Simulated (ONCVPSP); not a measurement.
## americium: one change to an ONCV potential, before and after

Am, optimised norm-conserving Vanderbilt (ONCV), made with ONCVPSP 4.0.1 (LDA (Perdew-Wang 92), scalar-relativistic). Core [Xe] 4f14 5d10, reference 5f6.5 6s2 6p6 6d0.5 7s2. Waves: 6s+7s: rc 2.45 bohr, ncon 3, nbas 6, qcut 5.5 1/bohr, 2 projectors; 6p: rc 2.90 bohr, ncon 4, nbas 8, qcut 5.1 1/bohr, 1 projector; 6d: rc 2.75 bohr, ncon 5, nbas 9, qcut 3.2 1/bohr, 2 projectors, debl 1.3 Ha; 5f: rc 1.75 bohr, ncon 4, nbas 9, qcut 11.2 1/bohr, 2 projectors, debl 1.5 Ha. Local part: polynomial inside 1.15 bohr (lpopt 1, dvloc0 6 Ha). Core correction: none.

Change: p: qcut 6.1.

Cutoffs: the cutoffs (Ha) at which the residual kinetic energy of the hardest occupied pseudo-wave falls to 1 and 0.1 mHa per electron; they do not see the model core or the augmentation charge, which bear on the density cutoff. Errors are all-electron minus pseudo energies relative to the spin-unpolarised reference configuration.

**Question.** Predict the effect on cutoff, ghosts and configuration errors.

**Answer.** The potential gets neither clearly harder nor softer (44 Ha and 50 Ha → 44 Ha and 50 Ha); of the 3 tests that both files solve, the error grows in 0 and shrinks in 3 by more than 15 % and 0.3 meV (median size 2.0 → 0.5 meV); neither file shows a bound ghost.

```tsv
quantity	base	changed
cutoff, loose	44 Ha	44 Ha
cutoff, tight	50 Ha	50 Ha
loose cutoff by channel	s 9.6 Ha, p 5.7 Ha, d 5.1 Ha, f 44 Ha	s 9.6 Ha, p 5.4 Ha, d 5.1 Ha, f 44 Ha
bound ghosts	none	none
GHOST(+) flags under 300 eV	s at 2.9 eV	s at 2.9 eV
tests with a reliable result	3 of 4	3 of 4
error for 5f7 6s2 6p6 6d0 7s2, meV [ΔE -0.99 eV]	+1.5	-0.5
error for 5f7 6s2 6p6 6d0 7s1, meV [ΔE 5.65 eV]	+2.8	+0.7
error for 5f7 6s2 6p6 6d0 7s0, meV [ΔE 17.78 eV]	+2.0	+0.1
s: phases at 2.48 bohr within 0.05 rad from the reference energy up to (Ha; the scan ends near 5)	0.1	0.1
p: phases at 2.94 bohr within 0.05 rad from the reference energy up to (Ha; the scan ends near 5)	-0.3	-0.3
d: phases at 2.78 bohr within 0.05 rad from the reference energy up to (Ha; the scan ends near 5)	4.2	4.2
f: phases at 1.78 bohr within 0.05 rad from the reference energy up to (Ha; the scan ends near 5)	to the end of the scan	to the end of the scan
```

The phases are scanned on a grid, which can step over a narrow ghost, so a range of agreement may be shorter than given.

Run times: of two timed runs behind this, the shorter needed 8.3 s of wall time and the longer 9.5 s, on one thread (processor not recorded).
